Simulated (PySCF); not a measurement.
**²⁹Si chemical shifts**

Computed data (PySCF 2.14.0 with density-fitted response routines): coordinates at the GFN2-xTB level, GIAO PBE0/pcSseg-1 shieldings. No solvent model, averaged over atoms made equivalent by symmetry, fast rotation or ring inversion, relativity neglected, one computed conformer.

Shieldings were converted by a linear fit to measured shifts: ²⁹Si: δ = 279.94 − 0.822σ (rms 8.9 ppm, 72 shifts, 25.8 ppm with the 6 outliers that the fit left out vs TMS, solution or neat liquid). A few per cent of atoms miss by over 2 rms, more outside the fitted compound classes.

Q: Give the ²⁹Si shifts of `CN(C)[Si@H](F)[SiH3]`, `N[SiH2][C@@H](F)C[SiH3]`, `CCO[SiH](F)F`, `C=C[C@H](C)N[SiH2]C(C)=O`, `CO[SiH2]C(F)F`, `[SiH3]CC#C[C@@H]1[SiH2][C@@H]1[SiH2]Cl`, `C[C@H](O)/C(=N\[SiH3])C1CC1`.

A: 
```
                                                          compound                                            environment  δ (ppm)
                      [CH3:1][N:2]([CH3:3])[Si@H:4]([F:5])[SiH3:6]                     Si4: silicon bonded to F, N, Si, H     -1.0
                      [CH3:1][N:2]([CH3:3])[Si@H:4]([F:5])[SiH3:6]                         Si6: silicon bonded to Si, 3 H   -108.6
                     [NH2:1][SiH2:2][C@@H:3]([F:4])[CH2:5][SiH3:6]                       Si2: silicon bonded to C, N, 2 H    -34.4
                     [NH2:1][SiH2:2][C@@H:3]([F:4])[CH2:5][SiH3:6]                          Si6: silicon bonded to C, 3 H    -67.7
                                                      CCO[SiH](F)F                            silicon bonded to 2 F, O, H    -62.7
                                          C=C[C@H](C)N[SiH2]C(C)=O                            silicon bonded to C, N, 2 H    -67.2
                                                     CO[SiH2]C(F)F                            silicon bonded to C, O, 2 H    -34.9
[SiH3:1][CH2:2][C:3]#[C:4][C@@H:5]1[SiH2:6][C@@H:7]1[SiH2:8][Cl:9]                      Si8: silicon bonded to C, Cl, 2 H    -18.7
[SiH3:1][CH2:2][C:3]#[C:4][C@@H:5]1[SiH2:6][C@@H:7]1[SiH2:8][Cl:9]                          Si1: silicon bonded to C, 3 H    -64.0
[SiH3:1][CH2:2][C:3]#[C:4][C@@H:5]1[SiH2:6][C@@H:7]1[SiH2:8][Cl:9]  Si6: silicon bonded to 2 C, 2 H, in a 3-membered ring   -115.4
                                       C[C@H](O)/C(=N\[SiH3])C1CC1                               silicon bonded to N, 3 H    -62.1
```

Q: Match the shifts -3.5, -28.7, -63.8, -81.0, -113.6 ppm to `O[SiH2][C@H](F)CF`, `CC[C@@](C)(Cl)[SiH2]F`, `C[C@](F)(Cl)CC[SiH3]`, `ClC[C@@H](Cl)[C@@H]1C[SiH2]1`, `CN(C)C(=O)C/C=C\[SiH3]`.

A: -3.5: CC[C@@](C)(Cl)[SiH2]F (silicon bonded to C, F, 2 H); -28.7: O[SiH2][C@H](F)CF (silicon bonded to C, O, 2 H); -63.8: C[C@](F)(Cl)CC[SiH3] (silicon bonded to C, 3 H); -81.0: CN(C)C(=O)C/C=C\[SiH3] (silicon bonded to C, 3 H); -113.6: ClC[C@@H](Cl)[C@@H]1C[SiH2]1 (silicon bonded to 2 C, 2 H, in a 3-membered ring).

Run times: 12 timed runs behind this (PBE0/pcSseg-1 NMR shielding; inputs of 12 to 22 atoms) took 12 s to 1.9 min of wall time each (median 53 s), on one thread of Arm Neoverse N1 or Arm Neoverse V1. The hosts were shared with other jobs, which can slow a run.
